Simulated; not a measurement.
Series (H2AlX)2: PBE0-D4/def2-TZVP single points on relaxed structures, gas phase. Core potentials for I, no spin–orbit coupling. Binding counts from free atoms in the multiplicity of their measured ground term, without zero-point energy. A dash marks a value that wasn't run or was left out as unsound. The structures are stationary points that may keep the symmetry of their start. Remarks come from the PBE and PBE0 runs and from stability tests at other levels; not every state was tested. HOMO above LUMO (over both spins in singlets and doublets, within one spin in higher multiplets; at PBE or PBE0), or a gap under 0.15 eV within one spin, warns that the state may not be the lowest or that an electron is smeared out.

```
                       species  atoms    state            geometry  HOMO (eV)  LUMO (eV)  gap (eV)  vertical IE (eV)  vertical triplet (eV)  binding per atom (eV)  point group (within 0.1 Å)                                                                                                                                                                     remarks
      (H2Al-mu-Cl)2 (Al2H4Cl2)      8  singlet  r2SCAN-D4/def2-SVP      -8.42      -0.97      7.45             10.27                   6.00                   2.80                         D2h                                                                                                                                                                           –
        (H2Al-mu-I)2 (Al2H4I2)      8  singlet     PBE-D4/def2-SVP      -7.86      -1.28      6.58              9.52                   5.23                   2.48                           –                                                                                                                                                                           –
          (H2Al-mu-H)2 (Al2H6)      8  singlet   PBE0-D4/def2-TZVP      -8.62      -1.12      7.50             10.63                   5.97                   2.44                         D2h                                                                                                                                                                           –
        (H2Al-mu-F)2 (Al2H4F2)      8  singlet    PBE0-D4/def2-SVP      -8.63      -0.75      7.88             10.62                   6.27                   3.24                         D2h                                                                                                                                                                           –
      (H2Al-mu-Br)2 (Al2H4Br2)      8  singlet    PBE0-D4/def2-SVP      -8.24      -1.03      7.21             10.01                   5.79                   2.65                         D2h                                                                                                                                                                           –
       (H2Al-mu-OH)2 (Al2O2H6)     10  singlet  r2SCAN-D4/def2-SVP      -7.78      -0.58      7.21              9.71                   5.83                   3.33                         C2h                                                                                                                                                                           –
       (H2Al-mu-SH)2 (Al2H6S2)     10  singlet   B3LYP-D4/def2-SVP      -8.35      -0.66      7.69             10.14                   6.19                   2.84                         C2v                             gap within one spin near zero at PBE or PBE0 (+1 doublet), HOMO above LUMO (+1 doublet), gap within one spin near zero at PBE or PBE0 (triplet)
      (H2Al-mu-NH2)2 (Al2N2H8)     12  singlet    PBE0-D4/def2-SVP      -7.96      -0.26      7.70              9.87                   6.40                   3.21                         D2h  gap within one spin near zero at PBE or PBE0 (+1 doublet), HOMO above LUMO (+1 doublet), gap within one spin near zero at PBE or PBE0 (triplet), HOMO above LUMO (triplet)
      (H2Al-mu-PH2)2 (Al2P2H8)     12  singlet    PBE0-D4/def2-SVP      -7.46      -1.38      6.08              9.15                   4.48                   2.68                         D2h                                                                                                                                                                           –
      (H2Al-mu-Me)2 (C2H10Al2)     14  singlet     PBE-D4/def2-SVP      -8.17      -0.17      8.00             10.04                      –                   3.25                         C2h                                                           gap within one spin near zero at PBE or PBE0 (+1 doublet), gap within one spin near zero at PBE or PBE0 (triplet)
   (H2Al-mu-OMe)2 (C2H10Al2O2)     16  singlet     PBE-D4/def2-SVP      -7.68      -0.45      7.23              9.91                   5.82                   3.62                           –                                                                                     gap within one spin near zero at PBE or PBE0 (+1 doublet), HOMO above LUMO (+1 doublet)
(H2Al-mu-PSiH3)2 (Al2Si4P2H16)     24  singlet    PBE0-D4/def2-SVP      -7.28      -1.06      6.22              8.67                   4.82                   2.91                           –                                                                                                                                                                           –
```

The gap (eV) runs from 6.08 ((H2Al-mu-PH2)2) to 8.00 ((H2Al-mu-Me)2). The vertical IE (eV) runs from 8.67 ((H2Al-mu-PSiH3)2) to 10.63 ((H2Al-mu-H)2). The vertical triplet (eV) runs from 4.48 ((H2Al-mu-PH2)2) to 6.40 ((H2Al-mu-NH2)2).

Wall-clock times, where recorded: PBE0-D4/def2-TZVP single point (36 runs, 8 to 24 atoms), 1 to 33 s each; PBE0-D4/def2-TZVP relaxation (8 atoms), 6.5 s; PBE0-D4/def2-SVP relaxation (5 runs, 8 to 24 atoms), 3.7 to 55 s each; PBE-D4/def2-SVP relaxation (3 runs, 8 to 16 atoms), 7 to 12 s each; B3LYP-D4/def2-SVP relaxation (10 atoms), 12 s; r2SCAN-D4/def2-SVP relaxation (2 runs, 8 to 10 atoms), 13 to 28 s each. They ran on 4 threads of various AMD EPYC, Arm Neoverse and Intel Xeon processors. Launch command of the longest: `dft run in.yaml --threads 4 --pin off --events-out ev --progress --plain --max-ram 6963MiB`. The times give a sense of scale, and aren't a controlled comparison. The hosts were shared with other jobs. The program was a development build.
